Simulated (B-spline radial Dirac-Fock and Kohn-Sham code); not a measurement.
## How the levels of dubnium move as electrons are removed

Method: ΔSCF Dirac-Fock with Breit, self-energy and vacuum polarisation, finite nucleus, configuration average. Computed with a radial B-spline solver. Each ion is free and in its tabulated ground configuration. Correlation and solid-state effects are left out.

Reference: Db⁹³⁺, [Ne] 3s2, with K 171254.6 eV, L1 41790.6 eV. Shifts from it, in eV (a dash: the subshell is empty, belongs to an open shell averaged over j, or its hole state is left out as unreliable):

| ion | configuration | K | L1 |
| --- | --- | --- | --- |
| Db⁹⁴⁺ | [Ne] 3s1 | – | – |
| Db⁹⁵⁺ | [He] 2s2 2p6 | +686.6 | +542.7 |
| Db⁹⁶⁺ | [He] 2s2 2p5 | +1492.0 | +1049.5 |
| Db⁹⁷⁺ | [He] 2s2 2p4 | +2304.2 | +1559.7 |
| Db⁹⁸⁺ | [He] 2s2 2p3 | +3123.3 | +2073.4 |
